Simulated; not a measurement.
Reactions of CH9N3Si (`NCN[SiH2]N`).

Program: an electronic-structure code. Geometries: PBE0-D4/def2-TZVP. ΔE: electronic, gas phase. CCSD(T)/CBS adds triple-zeta CCSD(T) − MP2 to the extrapolated MP2 energy (def2 sets, frozen cores). This one scheme is used for every species. For Ge outer-core shells are correlated without core-valence functions, which leaves a few kJ/mol of doubt a bond. Scalar relativity is left out up to krypton. One conformer a species, not always the lowest.

```
                                                             reaction  CCSD(T)/CBS(def2) (kJ/mol)
`NCN[SiH2]N` + `[AlH2][NH][SiH3]` → `NC[SiH2][NH][AlH2]` + `N[SiH2]N`                         -46
             `NCN[SiH2]N` + `[OH][GeH3]` → `N[SiH2][O][GeH3]` + `NCN`                           ?
            `NCN[SiH2]N` + `N[SiH](N)F` → `N[SiH2]N[SiH](N)F` + `NCN`                         -10
                                `NCN[SiH2]N` + H₂ → `N[SiH3]` + `NCN`                          47
                              `NCN[SiH2]N` + H₂ → CH₃NH₂ + `N[SiH2]N`                           ?
                           `NCN[SiH2]N` + CH₃OH → `CO[SiH2]N` + `NCN`                         -47
          `NCN[SiH2]N` + `[CH3][GeH3]` → `N[SiH2][CH2][GeH3]` + `NCN`                          57
      `NCN[SiH2]N` + `O[SiH2][SiH3]` → `N[SiH2]O[SiH2][SiH3]` + `NCN`                         -69
```

Question: Fill in the missing values. (Estimate.)

Answer: Computed: `NCN[SiH2]N` + `[OH][GeH3]` → `N[SiH2][O][GeH3]` + `NCN`: -60.5 kJ/mol; `NCN[SiH2]N` + H₂ → CH₃NH₂ + `N[SiH2]N`: -74.4 kJ/mol.

Largest T1 diagnostic: 0.012, for `O[SiH2][SiH3]`.

Wall times of runs on species here (2 to 14 atoms): PBE0-D4/def2-TZVP relaxation (18 runs), 0.15 s to 3.1 min each on 2 to 4 threads, plus one NVIDIA H100 GPU for 3 of the runs; PBE0-D4/def2-TZVP vibrational analysis (11 runs), 0.15 s to 1.8 min each on 2 to 4 threads. They ran on various AMD EPYC, Arm Neoverse and Intel Xeon processors (where recorded). Some hosts and some GPUs were shared with other jobs. The program was a development build.
